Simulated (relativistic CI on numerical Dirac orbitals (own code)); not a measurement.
Computed by Dirac-Coulomb-Breit CI, KLI orbitals optimised for each configuration, model QED (radiative potential, 1s self-energy scaled to tabulated hydrogen-like ionisation energies), valence Slater integrals scaled by 0.85, P86 correlation energy added to each configuration (own radial code, finite nucleus).

Configurations in the expansion (outside the closed core [Rn] 5f14): 6d 7s2, 6d2 7s, 6d3, 6d 7s 7p, 7s2 7p, 6d2 7p, 6d 7s 7d, 7s2 6f, 7s2 8p, 7s2 8s, 6d 7s 7f, 7s2 9s, 6d 7s 8s, 7s2 7d, 6d2 7d, 7s2 8d, 7s2 9p, 6d2 6f, 7s2 10s, 6d 7s 8p, 7s2 9d, 7s2 10p, 6d2 8s, 7s2 6g, 7s 7p 7d, 6d 7s 6f, 7s2 7f, 7s2 10d, 6d 7s 9s, 6d2 7f, 6d 7p2, 7p3, 6f 7p2, 7p2 8p, 7s 7p2, 7p2 7d, 6d 7d2, 7p 7d2, 6f 7d2, 7d2 8p, 6d 6f2, 6f2 7p, 6f3, 6f2 8p, 6d 7f2, 7p 7f2, 6f 7f2, 7f2 8p, 7s 6f 7p, 6f 7p 7d. Double excitations out of closed p, d and f shells are left out; levels of such configurations are missing from the list, as are those of other unlisted configurations, and high levels can miss mixing partners. These lack a partner that the ground configuration has and come out too high: 7s2 8s, 7s2 9s, 7s2 8d, 7s2 9p, 7s2 10s.

For a near-neutral ion this model can misplace configurations by up to about 10,000 cm⁻¹ (more where the count of f electrons changes) and terms by 10 to 25 % of their spread. Rates follow the energies as ν³ (E1, M1) or ν⁵ (E2), so they and the lifetimes can be off by large factors. The fine structure of a lone outer electron comes out too small, for d and f at times inverted, and misplaced configurations move strength between like terms.

Outline of the computed level scheme of Rf II. Lowest level of each configuration: 6d 7s2 2D_3/2 at 0.0000 eV; 6d2 7s 4F_3/2 at 1.7675 eV; 7s2 7p 2P°_1/2 at 2.0302 eV; 6d 7s 7p 4F°_3/2 at 3.2606 eV; 6d3 4F_3/2 at 4.9221 eV; 6d2 7p 4G°_5/2 at 6.0970 eV.

Some strong electric-dipole decays among the lowest 45 levels: 6d 7s 7p 2D°_3/2 → 6d 7s2 2D_3/2 (8.2e+08 s⁻¹); 6d 7s 7p 2D°_5/2 → 6d 7s2 2D_5/2 (2.2e+08 s⁻¹); 6d 7s 7p 4D°_5/2 → 6d 7s2 2D_5/2 (7.6e+07 s⁻¹); 6d2 7p 4G°_5/2 → 6d2 7s 4F_3/2 (7.2e+07 s⁻¹); 6d 7s 7p 4F°_5/2 → 6d 7s2 2D_3/2 (7.1e+07 s⁻¹); 6d 7s 7p 2D°_5/2 → 6d2 7s 4F_5/2 (6.4e+07 s⁻¹); 6d 7s 7p 4D°_7/2 → 6d2 7s 4F_9/2 (6.4e+07 s⁻¹); 6d 7s 7p 4D°_1/2 → 6d2 7s 4F_3/2 (5.7e+07 s⁻¹).

Rates of lines that live on the mixing of spin multiplicities can be off by large factors.

LS names give the leading component of a level, which can be under half, so a name can repeat, a term be missing and a line seem to break the LS rules.

The calculation behind this needed 8.8 s (wall time) on one thread of Intel Xeon Platinum 8559C (Emerald Rapids). The host was shared with other jobs, which can slow a run.
